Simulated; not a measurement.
Polarisability of the berkelium ion Bk3+, [Rn] 5f8, at imaginary frequency. Calculated with a radial shooting solver on a logarithmic mesh with Libxc functionals: scalar-relativistic Kohn-Sham, exchange-only LDA, spin-unpolarised, spherical densities, finite nucleus; Fermi nuclear charge, rms radius 5.82 fm (estimated from 0.836 A^(1/3) + 0.57 fm). Response by self-consistent Sternheimer equations with the Hartree and adiabatic exchange-only LDA kernel, the relativistic mass of each level held fixed and spin-orbit coupling left out.

w (hartree)  alpha1(iw) (bohr^3)
0.00266                    8.371
0.0143                     8.367
0.0360                     8.346
0.0697                     8.279
0.118                      8.121
0.186                      7.821
0.280                      7.349
0.413                      6.708
0.605                      5.894
0.892                      4.867
1.35                       3.631
2.12                       2.343
3.59                       1.244
6.94                      0.4878
17.5                      0.1113

Static values: alpha1 = 8.371 bohr^3 (1.240 angstrom^3; uncoupled 18.70). C6 = 59.62, triple-dipole C9 = 331.0 atomic units. One-pole (London) frequency 4 C6 / (3 alpha1^2) = 1.134 hartree, against 1.116 for minus the highest occupied eigenvalue.

The run behind this needed 1.3 s on one thread (processor not recorded).
